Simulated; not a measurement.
Reactions of CH8SeSi2 (`[SiH3][SiH2]C[SeH]`).

Calculated with an electronic-structure code (gas phase, PBE0-D4/def2-TZVP geometries, no zero-point term in ΔE). CCSD(T)/CBS adds triple-zeta CCSD(T) − MP2 to the extrapolated MP2 energy (def2 sets, frozen cores). This one scheme is used for every species, atoms too. For atomizations the MP2-based limit and the directly extrapolated one differ by several kJ/mol either way, and by 10 to 25 for some Ge, Se and Sn compounds, so smaller differences from it don't rank the levels. DFT in def2-TZVPP. Open shells (•) are unrestricted, without spin–orbit coupling. Spin–orbit coupling would lower the free atoms: a little for C, Si; clearly for Se. For Se outer-core shells are correlated without core-valence functions, so the limit isn't a true one: a few kJ/mol of doubt a bond, and 10 to 20 or more in all where bonds break to atoms. Scalar relativity is left out up to krypton. One conformer a species, not always the lowest.

```csv
reaction,CCSD(T)/CBS(def2) (kJ/mol)
`[SiH3][SiH2]C[SeH]` + `OBF` → `FBO[SiH2][SiH3]` + `C[SeH]`,-78
`[SiH3][SiH2]C[SeH]` → `[CH2]` (triplet) + `[SiH3][SiH2][SeH]`,?
`[SiH3][SiH2]C[SeH]` → C• + 8 H• + Se• + 2 Si•,3687
`[SiH3][SiH2]C[SeH]` + `O=CO` → `O=CO[SiH2][SiH3]` + `C[SeH]`,?
`[SiH3][SiH2]C[SeH]` + NH₃ → `NC[SiH2][SiH3]` + H₂Se,54
`[SiH3][SiH2]C[SeH]` → `[SiH3]C[Se][SiH3]`,?
`[SiH3][SiH2]C[SeH]` + `O[SiH3]` → `[SiH3]O[SiH2][SiH3]` + `C[SeH]`,-96
`[SiH3][SiH2]C[SeH]` + `[NH2][AlH][O]C[SiH3]` → `[NH2][AlH][O][SiH2][SiH3]` + `[SiH3]CC[SeH]`,-179
`[SiH3][SiH2]C[SeH]` → `[SiH3]C[SiH2][SeH]`,-115
`[SiH3][SiH2]C[SeH]` + `NC1O[SiH2]1` → `[SeH]C1O[SiH2]1` + `NC[SiH2][SiH3]`,45
```

Q: Fill in the missing values. (An estimate is asked.)

A: The calculation gave: `[SiH3][SiH2]C[SeH]` → `[CH2]` (triplet) + `[SiH3][SiH2][SeH]`: +366.2 kJ/mol; `[SiH3][SiH2]C[SeH]` + `O=CO` → `O=CO[SiH2][SiH3]` + `C[SeH]`: -75.8 kJ/mol; `[SiH3][SiH2]C[SeH]` → `[SiH3]C[Se][SiH3]`: -55.7 kJ/mol.

Largest T1 diagnostic: 0.016, for `O=CO`.

Wall-clock times of runs on species here (3 to 13 atoms): PBE0-D4/def2-TZVPP single point (20 runs), 0.46 to 4.7 s each; PBE0-D4/def2-TZVP relaxation (20 runs), 2.4 s to 3.1 min each; CCSD(T)/def2-TZVPP single point (20 runs), 1 s to 4.4 min each; PBE0-D4/def2-TZVP vibrational analysis (15 runs), 1.9 s to 3 min each. They ran on 2 to 4 threads of various AMD EPYC, Arm Neoverse and Intel Xeon processors (where recorded). Some hosts were shared, and the program was a development build.
